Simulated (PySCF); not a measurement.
## Diatomics of B with the halogens

CCSD(T) with triple-zeta basis sets in PySCF, for the lowest determinant that a PBE0 search found; no spin–orbit coupling. De refers to high-spin ground-configuration atoms.

```csv
M,basis,"reference, frozen orbitals",state (unpaired electrons),Re (Å),ωe (cm⁻¹),De (eV)
F,def2-TZVPP,"RHF, 2",singlet (closed shell),1.273,1396,7.70
Cl,def2-TZVPP,"RHF, 6",singlet (closed shell),1.724,842,5.17
Br,def2-TZVPP,"RHF, 10",singlet (closed shell),1.897,691,4.46
I,def2-TZVPP,"RHF, 5",singlet (closed shell),2.128,586,3.65
At,def2-TZVPP,"RHF, 5",singlet (closed shell),2.228,544,3.35
```

The shortest bond is that of BF (1.273 Å), the longest that of BAt (2.228 Å). BF is bound most strongly (7.70 eV) and BAt least (3.35 eV).

Relativity is treated differently too: F no relativity; Cl no relativity; Br no relativity; I scalar-relativistic core potentials; At scalar-relativistic core potentials.

Down a group bonds as a rule get longer and wavenumbers fall, partly through the reduced mass; this series shows no clear exception.

Correlated steps freeze the inner cores (2 to 10 orbitals); shallow outer-core shells are correlated. These are scalar-relativistic numbers at best; spin–orbit coupling would shift them, the dissociation energy most. Where the molecule has an RHF reference, its open-shell atoms are computed with UHF.
